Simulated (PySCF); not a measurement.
**Two probes of the same atoms: core binding energy and nuclear shielding**

Species: C3H7FSi.
Bonds: C1–C2 (double), C2–C3, C3–Si4, Si4–F5. Hydrogens: H6, H7 on C1; H8 on C2; H9, H10 on C3; H11, H12 on Si4.

Binding energies: PySCF 2.14.0, delta-SCF UKS SCAN, pcX-2 on the ionised atom, pcseg-1 elsewhere, spin-free X2C. Shieldings: GIAO PBE/pcSseg-2, non-relativistic, same geometry.

| atom | isotropic shielding (ppm) |
| --- | --- |
| C1 | 52.9 |
| C2 | 41.4 |
| C3 | 152.4 |

Question: What are the C 1s binding energies of these atoms?

Answer: 
```csv
atom,environment,C 1s (eV),isotropic shielding (ppm)
C1,terminal =CH2 carbon,290.27,52.9
C3,sp3 carbon bound to silicon,290.69,152.4
C2,alkene CH carbon,290.94,41.4
```

Question: Among the listed atoms, is the one with the highest binding energy also the least shielded?

Answer: Yes: C2 has both (290.94 eV, 41.4 ppm).

By binding energy: C1 < C3 < C2. By shielding: C2 < C1 < C3.

The structure is a single PBE0-D3(BJ)/def2-SVP conformer in the gas phase; no vibrational or solvent corrections.

Shape of the structure used: `[CH2:1]=[CH:2][CH2:3][SiH2:4][F:5]`: C1–C2–C3–Si4 -97°, C2–C3–Si4–F5 -173°.

Of two timed runs behind this (inputs of 12 atoms), the shorter took 46 s of wall time and the longer 54 s, on one thread (processor not recorded). Among them: PBE/pcSseg-2 NMR shielding, 54 s.
